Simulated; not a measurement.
Reactions of H₃InS (`[SH][InH2]`).

Computed with an electronic-structure code on PBE0-D4/def2-TZVP structures; ΔE is electronic, products minus reactants. CCSD(T)/CBS is the MP2 limit (def2-TZVPP, def2-QZVPP) plus CCSD(T) − MP2 in def2-TZVPP, frozen cores. This one scheme is used for every species. Functionals use def2-TZVPP. Elements past krypton have def2 core potentials. For Ge, In, Se, Sn, Te outer-core shells are correlated without core-valence functions, which leaves a few kJ/mol of doubt a bond. Scalar relativity is left out up to krypton. Each species was taken in one conformer, which may not be the lowest.

```tsv
reaction	r2SCAN-D4 (kcal/mol)	CCSD/CBS(def2) (kcal/mol)	PBE-D4 (kcal/mol)
`[SH][InH2]` + `[AlH2][CH2]C[TeH]` → `[AlH2][CH2][InH2]` + `SC[TeH]`	25.1	24.3	24.2
`[SH][InH2]` + `CC(O)CO` → `C[CH](O)[InH][SH]` + CH₃OH	7.5	7.8	5.3
`[SH][InH2]` + `[OH][GeH]([F])[GeH3]` → `[F][InH][SH]` + `[OH][GeH2][GeH3]`	1.9	1.5	1.4
`[SH][InH2]` + `[SiH3]N[SiH3]` → `[SiH3][N]([SiH3])[InH2]` + H₂S	15.6	13.4	15.3
`[SH][InH2]` + `CB[SiH2]C` → `[CH3][InH][SH]` + `B[SiH2]C`	7.7	5.0	7.8
`[SH][InH2]` + `C[N](C)[SnH]([N](C)C)[N](C)C` → `C[N](C)[InH][SH]` + `C[N](C)[SnH2][N](C)C`	-0.2	-1.1	-0.5
`[SH][InH2]` + `CC[BH][AlH][CH3]` → `C[CH2][InH2]` + `[CH3][AlH][BH]S`	4.6	5.3	3.2
`[SH][InH2]` + `C[Se][AlH2]` → `C[Se][InH2]` + `[AlH2][SH]`	-2.7	-3.1	-2.5
`[SH][InH2]` + `N[Si@H](F)O[Si@@H](N)O` → `[OH][InH][SH]` + `N[SiH2]O[SiH](N)F`	21.7	20.8	19.3
`[SH][InH2]` + `C[C](=O)[Al]([CH3])[F]` → `C[C](=O)[InH2]` + `[CH3][Al]([F])[SH]`	-5.1	-3.9	-4.6
```

(1) Give the CCSD(T)/CBS values in the same order. (Estimate.)

Largest T1 diagnostic: 0.018, for `C[C](=O)[InH2]`.

## Answers

(1) The program gave: 23.8, 6.9, 1.2, 12.5, 4.9, -1.0, 4.4, -3.0, 19.9, -4.2 kcal/mol.

Wall times of runs on species here (3 to 29 atoms): PBE-D4/def2-TZVPP single point (31 runs), 0.2 to 13 s each on 2 to 11 threads, plus one NVIDIA H100 GPU for 6 of the runs; PBE0-D4/def2-TZVP vibrational analysis (21 runs), 2.9 s to 7.5 min each on 2 to 4 threads. They ran on various AMD EPYC and Arm Neoverse processors (where recorded). Some hosts and some GPUs were shared, and the program was a development build.
